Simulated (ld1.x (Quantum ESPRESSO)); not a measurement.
# Cu (Z = 29) TM: all-electron and pseudo phase curves

| Property | Result |
| --- | --- |
| Element | copper |
| Generator | ld1.x (Quantum ESPRESSO) 7.5 |
| Type | norm-conserving Troullier–Martins (Kleinman–Bylander form) |
| Functional | PBE |
| Relativity | scalar-relativistic |
| Frozen core | [Ne] 3s2 |
| Valence charge | 17 |
| Reference configuration | 3p6 3d10 4s0.5 4p0 (charge +0.5) |
| Partial waves | 4s (bound): rc 1.55 bohr; 3p (bound): rc 0.70 bohr; 3d (bound): rc 0.90 bohr |
| Local potential | all-electron potential smoothed inside 0.70 bohr (lloc = -1) |
| Core correction | none |

The phase is arctan(r·u′/u) with u = r·R(r), unwrapped; energies in Ry, scanned from -8 to 5 Ry. A pole is an energy at which the radial function vanishes at the test radius. The pseudo phase is shifted by a multiple of π to meet the all-electron one at the reference energy, and phase errors are pseudo minus all-electron; the curves can meet again beyond the range given. Levels narrower than the energy grid can be missing from the lists of poles.

```tsv
channel	radius (bohr)	reference energy (Ry)	poles, all-electron	poles, pseudo	unbroken range about the reference energy with phases within 0.05 rad	phase error 1 Ry above the reference energy (rad)
s	1.69	-0.60	none	2.89	-7.7 to 0.4	-0.051
p	1.69	-5.60	-5.39	-5.39	the whole range	-0.000
d	1.69	-0.67	-0.05	-0.05	the whole range	+0.001
```

Note: ghost state, extra bound levels that the all-electron valence spectrum of the same l lacks: s at -313.4 eV. A true bound ghost makes a file unfit for plane-wave use.

Phases in the s channel:

| E (Ry) | all-electron | pseudo |
| --- | --- | --- |
| -8.00 | 1.406 | 1.339 |
| -7.76 | 1.388 | 1.335 |
| -7.52 | 1.375 | 1.331 |
| -7.28 | 1.365 | 1.326 |
| -7.04 | 1.356 | 1.321 |
| -6.80 | 1.347 | 1.316 |
| -6.56 | 1.339 | 1.311 |
| -6.32 | 1.332 | 1.305 |
| -6.08 | 1.324 | 1.299 |
| -5.84 | 1.316 | 1.293 |
| -5.60 | 1.308 | 1.286 |
| -5.36 | 1.300 | 1.279 |
| -5.12 | 1.291 | 1.271 |
| -4.88 | 1.282 | 1.262 |
| -4.64 | 1.272 | 1.253 |
| -4.40 | 1.261 | 1.244 |
| -4.16 | 1.250 | 1.233 |
| -3.92 | 1.238 | 1.221 |
| -3.68 | 1.224 | 1.209 |
| -3.44 | 1.210 | 1.195 |
| -3.20 | 1.193 | 1.179 |
| -2.96 | 1.175 | 1.162 |
| -2.72 | 1.155 | 1.143 |
| -2.48 | 1.132 | 1.121 |
| -2.24 | 1.106 | 1.096 |
| -2.00 | 1.076 | 1.068 |
| -1.76 | 1.042 | 1.035 |
| -1.52 | 1.002 | 0.996 |
| -1.28 | 0.954 | 0.950 |
| -1.04 | 0.896 | 0.894 |
| -0.80 | 0.827 | 0.826 |
| -0.56 | 0.742 | 0.742 |
| -0.32 | 0.636 | 0.634 |
| -0.08 | 0.505 | 0.497 |
| 0.16 | 0.345 | 0.322 |
| 0.40 | 0.155 | 0.105 |
| 0.64 | -0.057 | -0.147 |
| 0.88 | -0.275 | -0.409 |
| 1.12 | -0.479 | -0.653 |
| 1.36 | -0.657 | -0.859 |
| 1.60 | -0.805 | -1.026 |
| 1.84 | -0.924 | -1.162 |
| 2.08 | -1.021 | -1.273 |
| 2.32 | -1.099 | -1.369 |
| 2.56 | -1.164 | -1.456 |
| 2.80 | -1.217 | -1.539 |
| 3.04 | -1.262 | -1.624 |
| 3.28 | -1.300 | -1.720 |
| 3.52 | -1.333 | -1.837 |
| 3.76 | -1.361 | -1.994 |
| 4.00 | -1.386 | -2.228 |
| 4.24 | -1.408 | -2.590 |
| 4.48 | -1.428 | -3.080 |
| 4.72 | -1.446 | -3.540 |
| 4.96 | -1.462 | -3.853 |

Time and hardware: the run behind this took 5.4 s of wall time on one thread (processor not recorded).
